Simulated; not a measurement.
Kinetic energies: the exact non-interacting value of the Kohn-Sham orbitals and orbital-free approximations, in hartree. Species: Hg2+ [Xe] 4f14 5d10; Cn [Rn] 5f14 6d10 7s2; No [Rn] 5f14 7s2. Calculated with a radial shooting solver on a logarithmic mesh with Libxc functionals: non-relativistic Kohn-Sham, r2SCAN, spin-polarised, spherical densities, point nucleus; meta-GGA in the generalised Kohn-Sham scheme. Every spin shell is full or empty, so the densities are truly spherical. Functionals are evaluated on that one density, not self-consistently.

functional	Hg2+	Cn	No
exact	18408.1	40936.9	32789.1
Thomas-Fermi	17559	39247	31395
von Weizsacker	6520.2	12939	10696
TF + vW/9	18283	40685	32583
LC94	18412	40956	32804
Perdew 92	18284	40688	32586
Thakkar	18265	40586	32517
PG1	20694	45404	36498
DePristo-Kress	18372	40858	32727

Cost: 3 timed runs behind this needed 0.22 to 0.33 s of wall time each, on one thread (processor not recorded).
